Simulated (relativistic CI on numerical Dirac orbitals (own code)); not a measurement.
# Line list: Electric-dipole lines, Ts⁵⁷⁺

These numbers are calculated, not measured: Dirac-Coulomb-Breit CI, orbitals from a KLI potential per configuration, QED by a radiative potential, unscaled Slater integrals (own radial code, finite nucleus).

Configurations in the expansion (outside the closed core [Ar] 3d10 4s2): 4p6 4d10 4f14, 4p6 4d10 4f13 5s, 4p6 4d10 4f12 5s2, 4p6 4d10 4f13 5p, 4p6 4d10 4f12 5s 5p, 4p6 4d9 4f14 5s, 4p6 4d9 4f13 5s2, 4p6 4d10 4f13 5d, 4p6 4d10 4f12 5s 5d, 4p6 4d10 4f12 5p2, 4p6 4d9 4f13 5s 5p, 4p6 4d9 4f14 5p, 4p6 4d10 4f13 5f, 4p6 4d10 4f12 5p 5d, 4p6 4d8 4f14 5s2, 4p6 4d10 4f13 6s, 4p6 4d10 4f13 5g, 4p6 4d9 4f13 5s 5d, 4p6 4d9 4f13 5p2, 4p5 4d10 4f13 5s2, 4p6 4d10 4f12 5d2, 4p6 4d9 4f14 5d, 4p6 4d10 4f13 6p, 4p6 4d8 4f14 5s 5p, 4p5 4d10 4f14 5s, 4p6 4d9 4f13 5p 5d, 4p6 4d10 4f13 6d, 4p5 4d10 4f13 5s 5p, 4p6 4d9 4f14 5f, 4p6 4d8 4f14 5s 5d, 4p6 4d8 4f14 5p2, 4p6 4d10 4f13 6f, 4p5 4d9 4f14 5s2, 4p6 4d9 4f13 5d2, 4p6 4d9 4f14 6s, 4p6 4d10 4f13 7s. Levels of other configurations are missing.

```csv
λ vac (Å),Lower,Upper,A (s⁻¹),E lower (eV),E upper (eV)
20.697,4p6 4d10 4f12 5s 5p 3G°_5 [36],4p6 4d9 4f13 5s 5p 3F_4 [370],2.17e+13,1028.26,1627.30
20.748,4p6 4d10 4f12 5s 5p 5G°_6 [30],4p6 4d10 4f12 5s 5d 5F_5 [358],1.72e+13,1018.54,1616.10
20.795,4p6 4d10 4f12 5s 5p 3H°_6 [35],4p6 4d9 4f13 5s 5p 3G_5 [367],1.45e+13,1028.14,1624.37
20.902,4p6 4d10 4f12 5s 5p 3I°_7 [34],4p6 4d9 4f13 5s 5p 3H_6 [363],1.10e+13,1027.25,1620.42
21.095,4p6 4d10 4f12 5s2 3H_6 [10],4p6 4d9 4f13 5s2 3G°_5 [214],1.27e+13,907.71,1495.45
21.146,4p6 4d10 4f13 5p 3D_3 [6],4p6 4d9 4f14 5p 3P°_2 [87],1.50e+13,572.09,1158.41
21.263,4p6 4d10 4f13 5p 3G_4 [7],4p6 4d9 4f14 5p 3F°_3 [85],7.74e+12,573.06,1156.16
21.426,4p6 4d10 4f12 5s 5p 3I°_7 [34],4p6 4d10 4f12 5s 5d 3K_8 [340],1.14e+13,1027.25,1605.91
21.443,4p6 4d10 4f13 5s 1F°_3 [3],4p6 4d9 4f14 5s 1D_2 [33],7.48e+12,448.57,1026.78
21.501,4p6 4d10 4f13 5s 3F°_4 [2],4p6 4d9 4f14 5s 3D_3 [32],6.11e+12,447.14,1023.78
21.528,4p6 4d10 4f13 5p 3G_4 [7],4p6 4d10 4f13 5d 3G°_4 [83],5.71e+12,573.06,1148.98
21.656,4p6 4d10 4f13 5p 3G_3 [8],4p6 4d10 4f13 5d 3H°_4 [93],9.55e+12,620.65,1193.17
21.673,4p6 4d10 4f13 5p 3G_4 [7],4p6 4d10 4f13 5d 3H°_5 [82],9.54e+12,573.06,1145.12
23.774,4p6 4d10 4f12 5s2 1I_6 [22],4p6 4d10 4f12 5s 5p 1I°_6 [211],9.60e+12,968.08,1489.60
23.894,4p6 4d10 4f12 5s2 3H_5 [14],4p6 4d10 4f12 5s 5p 3H°_5 [190],6.91e+12,955.11,1474.00
23.903,4p6 4d10 4f12 5s2 1D_2 [12],4p6 4d10 4f12 5s 5p 1F°_3 [149],8.24e+12,918.90,1437.60
23.915,4p6 4d10 4f12 5s2 3H_6 [10],4p6 4d10 4f12 5s 5p 3H°_6 [139],7.92e+12,907.71,1426.16
23.926,4p6 4d10 4f12 5s2 3F_4 [11],4p6 4d10 4f12 5s 5p 3G°_5 [141],8.16e+12,909.89,1428.08
23.965,4p6 4d10 4f12 5s2 3H_5 [14],4p6 4d10 4f12 5s 5p 3I°_6 [187],7.94e+12,955.11,1472.46
23.981,4p6 4d10 4f12 5s2 3H_4 [25],4p6 4d10 4f12 5s 5p 3I°_5 [234],8.76e+12,1005.13,1522.14
23.990,4p6 4d10 4f12 5s2 1G_4 [17],4p6 4d10 4f12 5s 5p 3G°_5 [193],7.75e+12,958.05,1474.86
24.006,4p6 4d10 4f12 5s2 1I_6 [22],4p6 4d10 4f12 5s 5p 1K°_7 [207],8.55e+12,968.08,1484.56
24.016,4p6 4d10 4f12 5s2 3H_6 [10],4p6 4d10 4f12 5s 5p 3I°_7 [134],9.07e+12,907.71,1423.97
24.085,4p6 4d10 4f13 5s 3F°_4 [2],4p6 4d10 4f13 5p 3F_4 [20],3.98e+12,447.14,961.92
24.185,4p6 4d10 4f12 5s2 3H_6 [10],4p6 4d10 4f12 5s 5p 3G°_5 [130],4.67e+12,907.71,1420.36
24.303,4p6 4d10 4f13 5s 1F°_3 [3],4p6 4d10 4f13 5p 1F_3 [18],4.75e+12,448.57,958.73
24.320,4p6 4d10 4f13 5s 3F°_4 [2],4p6 4d10 4f13 5p 3G_5 [16],6.58e+12,447.14,956.94
24.322,4p6 4d10 4f13 5s 3F°_3 [5],4p6 4d10 4f13 5p 3G_4 [26],6.58e+12,496.76,1006.52
24.432,4p6 4d10 4f13 5s 1F°_3 [3],4p6 4d10 4f13 5p 1D_2 [15],4.90e+12,448.57,956.04
49.592,4p6 4d10 4f13 5p 3G_5 [16],4p6 4d10 4f13 5d 3H°_6 [98],1.28e+12,956.94,1206.95
```

Terms are leading LS components. Brackets give the number of a level in order of energy, since labels repeat. The list gives strong lines, with weight on those to low levels, without lines whose two gauges differ by over a factor of 2.5, among the lowest 400 of 4992 levels, so that lines to higher ones, which can be the strongest, are missing. Levels whose partners in the same complex of configurations lie outside the list can be far off, and so can their lines. Rates are taken at the computed energies, electric ones in the length gauge.

At this charge energies of transitions that change n are usually good to better than 1 %, and those within a shell (Δn = 0) to a few per cent.

LS names give the leading component of a level, which can be under half, so a name can repeat, a term be missing and a line seem to break the LS rules.

Timing: the run behind this took 12 s of wall time on one thread (processor not recorded).
